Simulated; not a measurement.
CHNOSi, SMILES `[C-]#[N+][Si]O` (excited triplet) (charge 0, multiplicity 3). This triplet is an excited state, 2.52 eV above the relaxed singlet at the level frozen-core CCSD(T)/cc-pVTZ // PBE0-D3(BJ)/def2-TZVP.

Computed with LDA/cc-pVTZ // PBE0-D3(BJ)/def2-TZVP.

Input:
```yaml
crystal:
  periodic: [false, false, false]
  atoms:
    - { symbol: C, position_ang: [2.417729, -0.217167, 0.217468] }
    - { symbol: N, position_ang: [1.314582, 0.061189, -0.096553] }
    - { symbol: Si, position_ang: [-0.235398, 0.523363, -0.650407] }
    - { symbol: O, position_ang: [-1.512983, 0.228969, 0.3375] }
    - { symbol: H, position_ang: [-1.98393, -0.596355, 0.191993] }
basis:
  gaussian: { orbitals: cc-pVTZ }
hamiltonian:
  xc: lda
magnetization:
  spin_polarized: true
  initial_magnetization: 2
```

Output:

```
Functional definition: SPW92
841 factors; their error is unknown
mean field evaluation 1: about -12383.0274 eV, gradient 6.2e1 eV
mean field evaluation 2: about -12241.4723 eV, gradient 1.6e2 eV
mean field evaluation 4: about -12380.8248 eV, gradient 4.8e1 eV
mean field evaluation 8: about -12399.5185 eV, gradient 1.3e0 eV
mean field evaluation 16: about -12399.4969 eV, gradient 1.6e-3 eV
mean field -12399.49692978 eV, -455.6731074886 hartree, gradient 1.7e-5 eV, S^2 2.002336; 1 other end points of the search recorded, 0 dependent functions left out
reference -12399.49696246 eV, -455.6731086895 hartree; 19, 17 occupied and 119, 121 virtual orbitals, 841 factors
Total energy: -12399.49696246 eV, -455.6731086895 hartree
```
